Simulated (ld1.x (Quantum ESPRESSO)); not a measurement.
Pseudopotential generation for Gd (Z = 64): ultrasoft, PBE, scalar-relativistic.

```json
{
  "Element": "gadolinium",
  "Generator": "ld1.x (Quantum ESPRESSO) 7.5",
  "Type": "ultrasoft",
  "Functional": "PBE",
  "Relativity": "scalar-relativistic",
  "Frozen core": "[Kr] 4d10",
  "Valence charge": "18",
  "Reference configuration": "4f7 5s2 5p6 5d1 6s1.5 6p0 (charge +0.5)",
  "Partial waves": "5s (bound): rcut 1.70, rcutus 2.05 bohr; 6s (bound): rcut 1.70, rcutus 2.05 bohr; 5p (bound): rcut 2.05, rcutus 2.35 bohr; 6p (bound, empty): rcut 2.05, rcutus 2.35 bohr; 5d (bound): rcut 3.00, rcutus 3.80 bohr; 5d channel at -0.05 Ry: rcut 3.00, rcutus 3.80 bohr; 4f (bound): rcut 1.15, rcutus 1.25 bohr; 4f channel at 3.25 Ry: rcut 1.15, rcutus 1.25 bohr",
  "Local potential": "all-electron potential smoothed inside 2.00 bohr (lloc = -1)",
  "Core correction": "Bessel-smoothed model core, default radius (core density twice the valence density)",
  "Augmentation charge": "built from norm-conserving waves at rcut, not smoothed further"
}
```

All-electron outer shells of the reference configuration (PBE, scalar-relativistic, ld1.x):

```
shell  level (eV)  outermost node (bohr)  outermost maximum (bohr)
   4p     -279.41                   0.29                      0.54
   4d     -150.73                   0.27                      0.56
   5s      -52.76                   0.65                      1.20
   5p      -30.28                   0.70                      1.35
   4f      -11.71                      –                      0.56
   6s       -6.62                   1.60                      3.29
   5d       -5.34                   0.79                      1.95
   6p       -3.44                   1.91                      4.28
```

Does the generator finish with these settings?

Yes, a potential is produced.

Is the overlap operator S = 1 + Σ q|β⟩⟨β| positive definite (Bessel basis up to 400 Ry)?

No: its lowest eigenvalue is -0.266, in the d channel, so the generalised eigenproblem breaks down once the basis is large enough.

Its largest configuration-test error is +1705 meV (4f7 5s2 5p6 5d1 6s0 6p0), which is poor. Test run stopped at test 4 of 7 (negative rho).

A Bessel basis up to 400 Ry misses an occupied level by 0.98 Ry, so cutoffs and ghosts were not judged. Its overlap operator is not positive definite in a basis up to 400 Ry (lowest eigenvalue d -0.27), so the file is unfit for use: the generalised eigenproblem breaks down once the basis is large enough, and its test numbers describe a broken file. The potential misses its own reference levels by up to 1.9 eV, so it is not fit for use.

Time and hardware: the calculation behind this took 2 s (wall time) on one thread (processor not recorded).
